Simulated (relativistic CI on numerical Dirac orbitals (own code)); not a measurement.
What each ingredient does to the levels of Mt LXXIII

Base calculation: Dirac-Coulomb-Breit CI, orbitals from a KLI potential per configuration, a model potential for QED, unscaled Slater integrals.

Configurations in the expansion (outside the closed core [Ar] 3d10): 4s2 4p6 4d, 4s2 4p6 4f, 4s2 4p5 4d2, 4s2 4p5 4d 4f, 4s 4p6 4d2, 4s 4p6 4d 4f, 4s2 4p6 5s, 4s2 4p6 5p, 4s2 4p5 4d 5s, 4s2 4p6 5d, 4s2 4p6 5f, 4s2 4p6 5g, 4p6 4d2 4f, 4s2 4p5 4d 5p, 4s 4p6 4f 5s, 4s2 4p5 4d 5d, 4s2 4p6 6s, 4p6 4d3, 4p5 4d4, 4p5 4d3 4f, 4p6 4d 4f2, 4p6 4f3, 4p5 4d2 4f2, 4p5 4d 4f3, 4p6 4f2 5s, 4s 4p6 4f2, 4s 4p5 4f3, 4s 4p6 4f 5p, 4s 4p5 4f2 5p, 4p6 4f2 5p. Double excitations out of closed p, d and f shells are left out; levels of such configurations are missing from the list, as are those of other unlisted configurations, and high levels can miss mixing partners. These lack a partner that the ground configuration has and come out too high: 4s2 4p5 4d 5s, 4s2 4p5 4d 5p, 4s2 4p5 4d 5d, 4s2 4p6 5d, 4s2 4p6 5f.

Variants: (1) P86 correlation estimate; (2) one mean potential for all configurations. Shifts of the energy above 4s2 4p6 4d 2D_3/2, in eV, for the lowest level and the first level of each name with at least 55 % of one term (blank where a level changes its place among those of its configuration and J or its character, or is not in the variant):

| Level | Base | Δ(1) | Δ(2) |
| --- | --- | --- | --- |
| 4s2 4p6 4d 2D_3/2 | 0.000 | 0.000 | 0.000 |
| 4s2 4p6 4d 2D_5/2 | 143.201 | +0.001 | -0.001 |
| 4s2 4p5 4d2 4D°_1/2 | 292.549 | +0.234 | -0.289 |
| 4s2 4p5 4d2 4G°_9/2 | 430.755 | +0.234 | -0.287 |
| 4s2 4p5 4d2 2H°_11/2 | 438.671 | +0.234 | -0.287 |
| 4s2 4p5 4d2 2G°_9/2 | 452.675 | +0.234 | -0.288 |
| 4s2 4p5 4d2 2P°_1/2 | 483.983 | +0.234 | -0.290 |
| 4s2 4p6 4f 2F°_5/2 | 512.813 | +1.318 | -0.386 |
| 4s2 4p6 4f 2F°_7/2 | 530.952 | +1.883 | -0.439 |
| 4s2 4p5 4d2 4G°_11/2 | 573.108 | +0.234 | -0.285 |
| 4s2 4p5 4d 4f 4G_5/2 | 757.384 | +2.295 | -0.672 |
| 4s2 4p5 4d 4f 4D_1/2 | 775.155 | +2.294 | -0.675 |

At this charge energies of transitions that change n are usually good to better than 1 %, and those within a shell (Δn = 0) to a few per cent.

Ionisation energy from the two ground configurations alone: base 5453.6 eV; P86 correlation estimate 5455.6 eV. The NIST ASD value (theoretical) is 5450 eV.

LS names give the leading component of a level, which can be under half, so a name can repeat, a term be missing and a line seem to break the LS rules.

Cost: 3 timed runs behind this needed 16 s of wall time each, on one thread of Arm Neoverse V2. The hosts were shared, so the times are rough.
